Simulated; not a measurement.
Harmonic frequencies (cm⁻¹) at PBE0-D4/def2-TZVP from the program: 84, 148, 154, 272, 305, 432, 442, 575, 604, 681, 782, 811, 862, 922, 1073, 1095, 1157, 1287, 1381, 1461, 2209, 2225, 2391, 2403, 2998, 3088, 3839.

Each molecule was computed in one conformer, which needn't be the lowest.

Which molecule is it?
A. `[SiH3]O[SiH2]BS`
B. `[AlH2][SiH]1CSC1`
C. `CB(F)[CH2][AlH2]`
D. `OC[SiH2]P`

D.

Wall times of runs on species here: PBE0-D4/def2-TZVP vibrational analysis (4 runs), 83 s to 4.2 min each. They ran on 4 threads of various AMD EPYC, Arm Neoverse and Intel Xeon processors (where recorded). Some shared hosts; development build.
